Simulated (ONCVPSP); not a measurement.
Building the ONCV potential for Er (Z = 68) (PBE, scalar-relativistic).

The input file (ONCVPSP 4.0.1):

```
# ATOM AND REFERENCE CONFIGURATION
# atsym  z   nc   nv     iexc    psfile
  Er 68.00   10    4        4      upf
#
#   n    l    f
    1    0    2.00
    2    0    2.00
    2    1    6.00
    3    0    2.00
    3    1    6.00
    3    2   10.00
    4    0    2.00
    4    1    6.00
    4    2   10.00
    4    3   11.00
    5    0    2.00
    5    1    6.00
    5    2    1.00
    6    0    1.00
#
# PSEUDOPOTENTIAL AND OPTIMIZATION
# lmax
    2
#
#   l,   rc,      ep,       ncon, nbas, qcut
    0    1.75    0.00    4    9    5.30
    1    2.20    0.00    5    9    4.90
    2    2.40    0.00    4    8    3.60
#
# LOCAL POTENTIAL
# lloc, lpopt,  rc(5),   dvloc0
    4    3    1.55    6.00
#
# VANDERBILT-KLEINMAN-BYLANDER PROJECTORs
# l, nproj, debl
    0    3    2.50
    1    2    2.00
    2    3    1.60
#
# MODEL CORE CHARGE
# icmod, fcfact, rcfact
    0    0.00    0.00
#
# LOG DERIVATIVE ANALYSIS
# epsh1, epsh2, depsh
   -4.00    5.00    0.02
#
# OUTPUT GRID
# rlmax, drl
    6.00    0.01
#
# TEST CONFIGURATIONS
# ncnf
    4
# nvcnf
#   n    l    f
    4
    5    0    2.00
    5    1    6.00
    5    2    1.00
    6    0    2.00
#
    4
    5    0    2.00
    5    1    6.00
    5    2    1.00
    6    0    0.00
#
    4
    5    0    2.00
    5    1    6.00
    5    2    0.00
    6    0    0.00
#
    4
    5    0    2.00
    5    1    6.00
    5    2    0.00
    6    0    2.00
#
```

Command:

```bash
oncvpsp.x < Er.dat > Er.out
```

The program printed (shortened: citation, most of the input echo, consistency checks and plot data are left out):

```
ONCVPSP  (Optimized Norm-Conservinng Vanderbilt PSeudopotential)
scalar-relativistic version 4.0.1

#   n    l    f        energy (Ha)
    1    0    2.00    -2.1090584E+03
    2    0    2.00    -3.5473296E+02
    2    1    6.00    -3.1377355E+02
    3    0    2.00    -7.9900646E+01
    3    1    6.00    -6.7443770E+01
    3    2   10.00    -5.1861348E+01
    4    0    2.00    -1.6177222E+01
    4    1    6.00    -1.2076533E+01
    4    2   10.00    -6.5851635E+00
    4    3   11.00    -5.8961903E-01
    5    0    2.00    -2.3000907E+00
    5    1    6.00    -1.3349291E+00
    5    2    1.00    -2.9837998E-01
    6    0    1.00    -3.6013139E-01

Reference configufation results
  iterations    35
  all-electron total energy (Ha)   -1.30859337D+04

Begin loop to  construct optimized pseudo wave functions
and semi-local pseudopoentials for all angular momenta

   Wellstate for l =  0  n =  8
     eigenvalue =   2.1399
     asymptotic potential =   2.6399
     half-point radius =  4.0378

Calculating optimized projector #   1

 for l=   0

    Fraction of norm inside rc  0.890740
    Optimizing pswf for qcut=   5.30 a_B^-1,  ecut=  14.04 Ha
    Residual kinetic energy error=  4.73D-04 Ha

    Energy error per electron        Cutoff
         Ha          eV             Ha
         0.01000     0.27211        9.53
         0.00100     0.02721       13.02
         0.00010     0.00272       49.72
         0.00001     0.00027       80.38

Calculating optimized projector #   2

 for l=   0

    Fraction of norm inside rc  0.050489
    Optimizing pswf for qcut=   5.30 a_B^-1,  ecut=  14.04 Ha
    Residual kinetic energy error=  2.23D-04 Ha

    Energy error per electron        Cutoff
         Ha          eV             Ha
         0.01000     0.27211        7.16
         0.00100     0.02721       11.79
         0.00010     0.00272       17.51
         0.00001     0.00027       53.00

Calculating optimized projector #   3

 for l=   0

    Fraction of norm inside rc  0.065639
    Optimizing pswf for qcut=   5.30 a_B^-1,  ecut=  14.04 Ha
    Residual kinetic energy error=  1.47D-03 Ha

    Energy error per electron        Cutoff
         Ha          eV             Ha
         0.01000     0.27211       10.52
         0.00100     0.02721       14.67
         0.00010     0.00272       27.26
         0.00001     0.00027       61.15

   Wellstate for l =  1  n =  7
     eigenvalue =   0.6651
     asymptotic potential =   1.1651
     half-point radius =  4.9306

Calculating optimized projector #   1

 for l=   1

    Fraction of norm inside rc  0.913330
    Optimizing pswf for qcut=   4.91 a_B^-1,  ecut=  12.03 Ha
    Residual kinetic energy error=  4.70D-05 Ha

    Energy error per electron        Cutoff
         Ha          eV             Ha
         0.01000     0.27211        6.30
         0.00100     0.02721        8.18
         0.00010     0.00272        9.82
         0.00001     0.00027       47.24

Calculating optimized projector #   2

 for l=   1

    Fraction of norm inside rc  0.099224
    Optimizing pswf for qcut=   4.91 a_B^-1,  ecut=  12.03 Ha
    Residual kinetic energy error=  1.33D-04 Ha

    Energy error per electron        Cutoff
         Ha          eV             Ha
         0.01000     0.27211        5.69
         0.00100     0.02721        7.57
         0.00010     0.00272       13.38
         0.00001     0.00027       55.34

   Wellstate for l =  2  n =  7
     eigenvalue =   1.3016
     asymptotic potential =   1.8016
     half-point radius =  4.6811

   Wellstate for l =  2  n =  8
     eigenvalue =   2.9016
     asymptotic potential =   3.4016
     half-point radius =  4.3855

Calculating optimized projector #   1

 for l=   2

    Fraction of norm inside rc  0.541199
    Optimizing pswf for qcut=   3.60 a_B^-1,  ecut=   6.47 Ha
    Residual kinetic energy error=  6.75D-03 Ha

    Energy error per electron        Cutoff
         Ha          eV             Ha
         0.01000     0.27211        6.07
         0.00100     0.02721       19.45
         0.00010     0.00272       38.61
         0.00001     0.00027       44.71

Calculating optimized projector #   2

 for l=   2

    Fraction of norm inside rc  0.132693
    Optimizing pswf for qcut=   3.60 a_B^-1,  ecut=   6.47 Ha
    Residual kinetic energy error=  2.22D-02 Ha

    Energy error per electron        Cutoff
         Ha          eV             Ha
         0.01000     0.27211        7.29
         0.00100     0.02721       12.98
         0.00010     0.00272       26.15
         0.00001     0.00027       42.45

Calculating optimized projector #   3

 for l=   2

    Fraction of norm inside rc  0.149430
    Optimizing pswf for qcut=   3.60 a_B^-1,  ecut=   6.47 Ha
    Residual kinetic energy error=  9.74D-02 Ha

    Energy error per electron        Cutoff
         Ha          eV             Ha
         0.01000     0.27211        8.67
         0.00100     0.02721       15.32
         0.00010     0.00272       41.15
         0.00001     0.00027       64.46

Construct Vanderbilt / Kleinmman-Bylander projectors

B matrix Hermiticity error, ll=   0
   1   2    2.0650E-04
   1   3    4.8333E-04
   2   3   -1.0002E-04

  Orthonormal projector coefficients  6.0490E+00  1.6318E+00 -1.4824E+00

B matrix Hermiticity error, ll=   1
   1   2   -1.8500E-04

  Orthonormal projector coefficients -1.8345E+00  1.1458E+00

B matrix Hermiticity error, ll=   2
   1   2   -9.6642E-05
   1   3    1.4485E-04
   2   3    9.3824E-05

  Orthonormal projector coefficients -1.8341E+01 -1.0736E+00 -5.9692E-01

Pseudoatom total energy  -39.392125

Diagnostic tests using Vanderbilt-Kleinman-Bylander pseudopotentials
  1 or more projectors used as specified by nproj input data

   l    rcore       rmatch      e in        delta e   norm test  slope test

   0   1.7550164   1.8083025  -2.3000907   0.0000000   1.0001628   1.0001644
   0   1.7550164   1.8083025  -0.3601314   0.0000039   1.0000460   1.0000399
   0   1.7550164   1.8083025   2.1398686   0.0000743   1.0003308   1.0003308

   1   2.2029490   2.2698353  -1.3349291   0.0000002   1.0001153   1.0001182
   1   2.2029490   2.2698353   0.6650709   0.0000172   1.0001566   1.0001566

   2   2.4097620   2.4829276  -0.2983800  -0.0000005   1.0000368   1.0000330
   2   2.4097620   2.4829276   1.3016200   0.0000129   1.0001788   1.0001788
   2   2.4097620   2.4829276   2.9016200   0.0000145   1.0004083   1.0004083

 Testing for bound ghosts
   n   l    E NL Schr. Eq   E Basis Diag.   E Cutoff

   1   0       -2.300091       -2.300089    145.70
   2   0       -0.360127       -0.297313    145.70

   2   1       -1.334929       -1.334926     81.74

   3   2       -0.298380       -0.296489     76.24

 Testing for highly-localized positive-energy ghosts
       l    <radius>/rc     E Basis Diag.   E Cutoff

       2        0.877840        4.834558     76.24  WARNING - GHOST(+)

       2        0.716582       25.234816     76.24  WARNING - GHOST(+)

Test configuration 0

   n   l     f        eae           eps        diff
   1   0  2.0000-2109.05843752
   2   0  2.0000 -354.73296390
   2   1  6.0000 -313.77355014
   3   0  2.0000  -79.90064638
   3   1  6.0000  -67.44376986
   3   2 10.0000  -51.86134831
   4   0  2.0000  -16.17722241
   4   1  6.0000  -12.07653292
   4   2 10.0000   -6.58516354
   4   3 11.0000   -0.58961903
   5   0  2.0000   -2.30009068   -2.30009065    2.36D-08
   5   1  6.0000   -1.33492906   -1.33492882    2.44D-07
   5   2  1.0000   -0.29837998   -0.29838046   -4.86D-07
   6   0  1.0000   -0.36013139   -0.36012747    3.92D-06

    Total energies and differences
      AE_ref= -1.30859337D+04  AE_tst= -1.30859337D+04  dif=  0.00D+00
      PS_ref= -3.93921251D+01  PS_tst= -3.93921251D+01  dif=  9.24D-14
      PSP excitation error= -9.24D-14

Test configuration 1

   n   l     f        eae           eps        diff
   1   0  2.0000-2108.81565178
   2   0  2.0000 -354.49144139
   2   1  6.0000 -313.53195513
   3   0  2.0000  -79.65949321
   3   1  6.0000  -67.20260786
   3   2 10.0000  -51.62019988
   4   0  2.0000  -15.93595182
   4   1  6.0000  -11.83524112
   4   2 10.0000   -6.34389790
   4   3 11.0000   -0.34846701
   5   0  2.0000   -2.05866796   -2.05659854    2.07D-03
   5   1  6.0000   -1.09361827   -1.09212640    1.49D-03
   5   2  1.0000   -0.07665455   -0.07652871    1.26D-04
   6   0  2.0000   -0.16219141   -0.16254385   -3.52D-04

    Total energies and differences
      AE_ref= -1.30859337D+04  AE_tst= -1.30861925D+04  dif= -2.59D-01
      PS_ref= -3.93921251D+01  PS_tst= -3.96513098D+01  dif= -2.59D-01
      PSP excitation error=  3.07D-04

Test configuration 2

   n   l     f        eae           eps        diff
   1   0  2.0000-2109.34618018
   2   0  2.0000 -355.01883190
   2   1  6.0000 -314.05954481
   3   0  2.0000  -80.18549058
   3   1  6.0000  -67.72863319
   3   2 10.0000  -52.14625781
   4   0  2.0000  -16.46237304
   4   1  6.0000  -12.36177479
   4   2 10.0000   -6.87045808
   4   3 11.0000   -0.87462748
   5   0  2.0000   -2.58553202   -2.58919286   -3.66D-03
   5   1  6.0000   -1.61865137   -1.62120080   -2.55D-03
   5   2  1.0000   -0.55660432   -0.55664889   -4.46D-05

    Total energies and differences
      AE_ref= -1.30859337D+04  AE_tst= -1.30854646D+04  dif=  4.69D-01
      PS_ref= -3.93921251D+01  PS_tst= -3.89234774D+01  dif=  4.69D-01
      PSP excitation error=  4.43D-04

Test configuration 3

   n   l     f        eae           eps        diff
   1   0  2.0000-2109.77586516
   2   0  2.0000 -355.45009056
   2   1  6.0000 -314.49094874
   3   0  2.0000  -80.61211830
   3   1  6.0000  -68.15531605
   3   2 10.0000  -52.57366012
   4   0  2.0000  -16.88968925
   4   1  6.0000  -12.78961325
   4   2 10.0000   -7.29914630
   4   3 11.0000   -1.30239413
   5   0  2.0000   -3.01304861   -3.02351375   -1.05D-02
   5   1  6.0000   -2.03497551   -2.04286102   -7.89D-03

    Total energies and differences
      AE_ref= -1.30859337D+04  AE_tst= -1.30847313D+04  dif=  1.20D+00
      PS_ref= -3.93921251D+01  PS_tst= -3.81895399D+01  dif=  1.20D+00
      PSP excitation error= -1.97D-04

Test configuration 4

   n   l     f        eae           eps        diff
   1   0  2.0000-2109.13807563
   2   0  2.0000 -354.81598283
   2   1  6.0000 -313.85651283
   3   0  2.0000  -79.98170150
   3   1  6.0000  -67.52484140
   3   2 10.0000  -51.94286064
   4   0  2.0000  -16.25878244
   4   1  6.0000  -12.15842428
   4   2 10.0000   -6.66771537
   4   3 11.0000   -0.67228400
   5   0  2.0000   -2.38391987   -2.38449259   -5.73D-04
   5   1  6.0000   -1.41265196   -1.41330300   -6.51D-04
   6   0  2.0000   -0.39274907   -0.39348409   -7.35D-04

    Total energies and differences
      AE_ref= -1.30859337D+04  AE_tst= -1.30859861D+04  dif= -5.24D-02
      PS_ref= -3.93921251D+01  PS_tst= -3.94449563D+01  dif= -5.28D-02
      PSP excitation error=  4.41D-04
```

The run took about 7.1 s on one core of a shared server CPU.
